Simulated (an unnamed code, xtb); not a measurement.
One start relaxed at several levels (xtb for GFN2-xTB, else the unnamed code in def2-TZVP; the unnamed code runs restricted): C2H9ClSi2 (intended: SMILES C[SiH2][SiH2]CCl), torsions set: C1-Si2-Si3-C4 = 60 deg, Si2-Si3-C4-Cl5 = -60 deg, H6-C1-Si2-Si3 = 60 deg.

```xyz
14

C     -1.0057     1.6575     0.6154
Si    -0.3075     0.0996     1.3685
Si     0.0621    -1.3995    -0.2455
C      1.2790    -0.7119    -1.4842
Cl     0.6239     0.7746    -2.2084
H     -1.9599     1.4233     0.1003
H     -1.1903     2.4038     1.4153
H     -0.2815     2.0705    -0.1163
H     -1.2672    -0.4516     2.3363
H      0.9588     0.4064     2.0493
H      0.6008    -2.6343     0.3434
H     -1.2078    -1.6953    -0.9244
H      2.2341    -0.4796    -0.9702
H      1.4613    -1.4634    -2.2797
```
Charge 0, spin multiplicity 1.

Bonds are judged by distance (1.2 times the sum of covalent radii, 1.32 for bridging hydrogen, 1.5 where pieces are held stiffly; atoms across a flat four-ring of two O, N, S or halogen bridges, and doubly bridged s-block atoms, are not joined).

```tsv
level	first stationary point	lowering from it (kcal/mol)	final structure	point group	C–Cl bonds (Å)	C–Si bonds (Å)	Si–Si bonds (Å)	lowest mode (cm⁻¹)	rough cost (core-s, shared machine)
GFN2-xTB	minimum	0.0	same bonds	C1	1.786	1.900 to 1.918	2.319	24	-
PBE	minimum	0.0	same bonds	C1	1.808	1.886 to 1.905	2.355	34	700
PBE0	minimum	0.0	same bonds	C1	1.789	1.874 to 1.894	2.347	33	2000
```
